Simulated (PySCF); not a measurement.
H$_{3}$O$_{4}$Si, charge -1, singlet, geometry from GFN2-xTB (a state made from the parent by changing its charge) (in this run its highest filled SCF level lies above zero, so its values depend strongly on the basis, on diffuse functions most of all); CCSD/STO-3G (PySCF).

A correct input:

Input for PySCF:
```python
from pyscf import gto, scf, cc

mol = gto.M(
    atom='''
O    -1.31458623    0.85705879    0.59934530
Si   -0.10770872    0.07022187    0.04910649
O    -0.46239347   -1.27023875   -0.90634213
O     0.95474061    0.92571550   -0.93823848
O     0.93878283   -0.58851749    1.19210076
H    -1.07793761   -1.02365804   -1.58764814
H     1.21195533    1.73324700   -0.50741603
H     0.44155444   -1.08483948    1.83264969
''',
    basis='sto-3g',
    charge=-1,
    verbose=4,
)

mf = scf.RHF(mol)
mf.kernel()

mycc = cc.CCSD(mf)
mycc.kernel()
print('E(CCSD) = %.10f' % mycc.e_tot)
mf.analyze()
```

It converges to -582.76925 Eh.

Edit:
```diff
-H     0.44155444   -1.08483948    1.83264969
+H     0.78961431   -0.73741409    1.38426544
 ''',
```

What happens when this is run?

Atom 8 was placed far too close to atom 5. The run ends without an error, but with the wrong result: -578.18828 Eh against -582.76925 Eh for the correct input (4.58 Eh). Signs: nuclear repulsion 267.93 Eh in place of 256.31 Eh.

Edit:
```diff
+Si   -0.10770872    0.07022187    0.04910649
```

What happens when this is run?

The line of atom 2 was pasted twice. The program stops before any SCF cycle: `RuntimeError: Ill geometry`.

Edit:
```diff
     basis='sto-3g',
-    charge=-1,
+    charge=0,
 )
```

What does the program do after this edit?

The charge was typed as 0. The program stops before any SCF cycle: `RuntimeError: Electron number 49 and spin 0 are not consistent`.

Edit:
```diff
 mf = scf.RHF(mol)
+mf.max_cycles = 200
+mf.conv_tol = 1e-2
 mf.kernel()
```

What does the program do after this edit?

mf.max_cycles is no attribute (max_cycle is), and conv_tol is loose. The run ends without an error and gives nearly the same energy, 15.9 µEh from the correct input's -582.76925 Eh.
